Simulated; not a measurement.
Results of a calculation; reference values are marked as such.
Task: All-electron atom: Po56+ in [Ar] 3d10 (the NIST ground configuration). Level of theory: scalar-relativistic Kohn-Sham, PBEsol, spin-polarised, spherical densities, finite nucleus; Fermi nuclear charge, rms radius 5.5628 fm (a radial shooting solver on a logarithmic mesh with Libxc functionals). Some entries of the table are withheld. Estimate them.

orbital  occ.  eigenvalue (Ry)  r(max) (bohr)  <r^2> (bohr^2)
1s          2        -7091.562       0.009483       0.0003357
2s          2        -1473.838            (1)        0.005052
2p          6              (2)        0.04614        0.004330
3s          2        -524.6990         0.1542         0.03123
3p          6        -472.7566         0.1542         0.03208
3d         10        -423.7975            (3)         0.02611
4s          0              (4)         0.3219          0.1177
4p          0        -242.6810         0.3323          0.1255

Result: 
(1) 2s r(max) (bohr): 0.05520
(2) 2p eigenvalue (Ry): -1293.327
(3) 3d r(max) (bohr): 0.1250
(4) 4s eigenvalue (Ry): -262.6156

Time and hardware: the calculation behind this needed 0.16 s of wall time on one thread (processor not recorded).
